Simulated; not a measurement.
Intended: C₄NiO₄ (SMILES [O+]#[C-]->[Ni](<-[C-]#[O+])(<-[C-]#[O+])<-[C-]#[O+]), singlet, at a GFN2-xTB geometry (such geometries of metal compounds can be far from the true shape), HF/STO-3G.

The program was given this input:
Input:
```yaml
crystal:
  periodic: [false, false, false]
  atoms:
    - {symbol: Ni, position_ang: [-0.00003582, -0.00773716, 0.01960940]}
    - {symbol: O, position_ang: [1.93923716, 1.49032821, -1.61885180]}
    - {symbol: C, position_ang: [1.19284818, 0.91499975, -0.99111156]}
    - {symbol: O, position_ang: [1.44317332, -1.42618256, 2.16326098]}
    - {symbol: C, position_ang: [0.88547197, -0.88079153, 1.34248493]}
    - {symbol: O, position_ang: [-1.42199832, -1.96263108, -1.66803699]}
    - {symbol: C, position_ang: [-0.87547925, -1.21207300, -1.01987292]}
    - {symbol: O, position_ang: [-1.94751852, 1.86910439, 1.19287458]}
    - {symbol: C, position_ang: [-1.19927282, 1.14744715, 0.74402434]}
basis:
  gaussian:
    orbitals: STO-3G
hamiltonian:
  xc: hf
scf:
  occupations: {method: fixed}
```

What the program printed (banner, timings and long lists left out):

```
Error: invalid value for `basis.gaussian`: such a run doesn't read scf.occupations; remove what it names
```

**Question.** Find the mistake and give the fix.

**Answer.** A plane-wave key was typed in a Gaussian-basis run. The program stops before any SCF cycle: `Error: invalid value for 'basis.gaussian': such a run doesn't read scf.occupations; remove what it names`. Mend: drop it.
```diff
   xc: hf
-scf:
-  occupations: {method: fixed}
```
The mended run converges to -1934.81693 Eh.
